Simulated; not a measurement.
Values are calculated unless marked as measured or tabulated.
U2+, configuration [Xe] 4f14 5d10 5f4 6s1.75 6p6 7s0.25 (fractional occupations, a model configuration). Level of theory: Dirac Kohn-Sham, B86b exchange with PBE correlation, spin-unpolarised, spherical densities, point nucleus; open shells are shared between the two j in proportion to 2j + 1 (a radial shooting solver on a logarithmic mesh with Libxc functionals).

Unscreened Slater integrals over Kohn-Sham orbitals (cm^-1). Large and small components are both included.

integral,value
"F0(5f7/2,5f7/2)",130830
"F2(5f7/2,5f7/2)",62987
"F4(5f7/2,5f7/2)",40354
"F6(5f7/2,5f7/2)",29341
"F0(5f7/2,7s1/2)",68024
"G3(5f7/2,7s1/2)",6360.7
"F0(5f7/2,5f5/2)",132840
"F2(5f7/2,5f5/2)",64043
"F4(5f7/2,5f5/2)",41064
"G2(5f7/2,5f5/2)",63979
"G4(5f7/2,5f5/2)",41032
"G6(5f7/2,5f5/2)",29849
"F0(5f7/2,6p3/2)",112910
"F2(5f7/2,6p3/2)",52112
"G2(5f7/2,6p3/2)",38419
"G4(5f7/2,6p3/2)",27589
"F0(7s1/2,7s1/2)",55162
"F0(7s1/2,5f5/2)",68294
"G3(7s1/2,5f5/2)",5956.7
"F0(7s1/2,6p3/2)",66249
"G1(7s1/2,6p3/2)",8570.6
"F0(5f5/2,5f5/2)",134920
"F2(5f5/2,5f5/2)",65193
"F4(5f5/2,5f5/2)",41849
"F0(5f5/2,6p3/2)",114080
"F2(5f5/2,6p3/2)",52046
"G2(5f5/2,6p3/2)",37496
"G4(5f5/2,6p3/2)",27065
"F0(6p3/2,6p3/2)",104140
"F2(6p3/2,6p3/2)",56998

Run time: the calculation behind this took 0.26 s of wall time on one thread (processor not recorded).
